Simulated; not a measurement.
One composition, many first guesses: Ti(OH)4. Multiplicity 3 throughout.

Start A:

```xyz
9

Ti     0.0200    -0.0908    -0.0425
O      1.3625    -0.3746    -1.0849
H      2.2929    -0.1789    -1.2080
O      0.5040     0.0504     1.6094
H      0.5663     0.8319     2.1667
O     -0.7276     1.4230    -0.4691
H     -1.2659     1.5540    -1.2562
O     -1.1755    -1.3445    -0.2072
H     -1.5766    -1.8705     0.4917
```
Charge 0, spin multiplicity 3.

Level of theory: PBE0/def2-TZVP, unrestricted as run.

```
                                                      start                                                                                                                     first stationary point                                                   final structure  point group  ΔE (kcal/mol)
-  --------------------------------------------------------  -----------------------------------------------------------------------------------------------------------------------------------------  ----------------------------------------------------------------  -----------  -------------
A       reference geometry (rough parent molecule geometry)                                                                                                                                    minimum  same bonds, four-coordinate with largest angles of 124° and 115°           C1            0.0
B             ligands placed rigidly round Ti1: tetrahedral                                                                                                                                    minimum  same bonds, four-coordinate with largest angles of 124° and 115°           C1            0.0
C                  ligands placed rigidly round Ti1: seesaw                                                                                                                                    minimum  same bonds, four-coordinate with largest angles of 124° and 115°           C1            0.0
D    ligands placed rigidly round Ti1: square pyramidal cap  first-order saddle (C1; four-coordinate with largest angles of 125° and 115°; against the end: sorted bond angles differing by up to 12°)  same bonds, four-coordinate with largest angles of 124° and 115°           C1            0.0
E  ligands placed rigidly round Ti1: trigonal monopyramidal                                                                                                                                    minimum  same bonds, four-coordinate with largest angles of 124° and 115°           C1            0.0
F           ligands placed rigidly round Ti1: square planar                                                                                                                                    minimum  same bonds, four-coordinate with largest angles of 124° and 115°           C1            0.0
```

A symmetric start tends to keep its symmetry and may stop on a saddle point; such points were followed down their imaginary modes. ΔE is the electronic energy of the final structure above the lowest one found. Bonds are judged by distance (1.2 times the sum of covalent radii, 1.32 for bridging hydrogen, 1.5 where pieces are held stiffly; atoms across a flat four-ring of two O, N, S or halogen bridges, and doubly bridged s-block atoms, are not joined). These are local relaxations, not a global search.
The multiplicity was held at 3; other spin states were not computed. Ti(OH)4 is a d0 compound with a closed-shell singlet ground state, so these structures belong to an excited triplet (oxygen-to-titanium charge transfer), in which two Ti–O bonds are stretched and their oxygens drawn close together.
